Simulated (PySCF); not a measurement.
# From a computed spectrum to the compound

A species of 5 atoms with charge 2 has these harmonic modes (PBE0, small Gaussian bases with core potentials, PySCF 2.14.0):

```csv
cm⁻¹,km/mol,symmetry
88,0.1,a1
185,3.7,b2
188,0.0,a2
196,12.8,b1
279,5.2,a1
596,83.9,b2
602,10.8,a1
1859,1953.3,b2
1937,603.7,a1
```

Question: Which species is it, and in which structure?

Answer: [Hf(NC)2]2+ (singlet):
```xyz
5

Hf    0.0000    0.0000   -0.3540
N     1.4934    0.0000    0.8493
C     2.4145    0.0000    1.6634
N    -1.4934    0.0000    0.8493
C    -2.4145    0.0000    1.6634
```
Ideal gas at 298.15 K and 1 bar: S = 338.8 J/(mol K), Cp = 80.7 J/(mol K), H − H(0 K) = 18.5 kJ/mol (rigid rotor, harmonic modes, spin degeneracy alone). 
 The answer isn't unique; the calculation gave this one.

Time and hardware: the PySCF run behind this (5 atoms in its input) took 24 s on 2 threads of Intel Xeon 6975P-C (Granite Rapids). The host was shared, so the time is rough.
